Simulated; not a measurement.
H$_{6}$AgN$_{2}$ (SMILES [NH3]->[Ag+]<-[NH3]), charge +1, singlet, at a GFN2-xTB geometry (such geometries of metal compounds can be far from the true shape) (core potentials on Ag); PBE0/def2-SV(P).

This input is right and runs as meant.

The input:
Input:
```yaml
crystal:
  periodic: [false, false, false]
  atoms:
    - {symbol: Ag, position_ang: [-0.00000000, -0.00000000, 0.00000000]}
    - {symbol: N, position_ang: [-1.24067725, -0.67082294, 1.77286030]}
    - {symbol: H, position_ang: [-1.65718678, 0.11188149, 2.27566513]}
    - {symbol: H, position_ang: [-0.69325101, -1.19150804, 2.45706103]}
    - {symbol: H, position_ang: [-2.01203145, -1.27912100, 1.50100505]}
    - {symbol: N, position_ang: [1.24067725, 0.67082294, -1.77286030]}
    - {symbol: H, position_ang: [0.99615131, 1.60911881, -2.08706888]}
    - {symbol: H, position_ang: [1.12783478, 0.06007285, -2.58104964]}
    - {symbol: H, position_ang: [2.23848315, 0.68955590, -1.56561269]}
basis:
  gaussian:
    orbitals: def2-SV_P_.json
hamiltonian:
  xc: pbe0
total_charge: 1
```
The basis file holds def2-SV(P) in the JSON format of the Basis Set Exchange.

It converges to -259.66103 Eh.

Edit:
```diff
 crystal:
-  periodic: [false, false, false]
+  periodic: [true, true, true]
   atoms:
```

What happens when this is run?

periodic was left true beside a Gaussian basis. The program stops before any SCF cycle: `Error: YAML parse error: error: line 2 column 3: crystal: missing field 'lattice' (a structure is typed as 'lattice' and 'atoms', a molecule's as 'atoms' in Å alone, or read from a run's directory, 'checkpoint')`.

Edit:
```diff
 total_charge: 1
+magnetization: {spin_polarized: true, initial_magnetization: 1}
```

Predict the outcome of the edited job.

initial_magnetization was given the multiplicity, not the unpaired electrons. The program stops before any SCF cycle: `Error: a molecule whose nuclei and cores have a total charge of 39 cannot have a net charge of 1 together with 1 unpaired electrons`.

Edit:
```diff
   xc: pbe0
-total_charge: 1
+total_charge: 1.5
```

What does the program do after this edit?

The charge isn't a whole number. The program stops before any SCF cycle: `Error: invalid value for 'total_charge': a molecule in open space takes a whole number`.

Edit:
```diff
 total_charge: 1
+accuracy: tight
```

Predict the outcome of the edited job.

accuracy has a value that isn't offered. The program stops before any SCF cycle: `Error: YAML parse error: error: line 19 column 1: unknown variant 'tight', expected one of low, medium, high`.
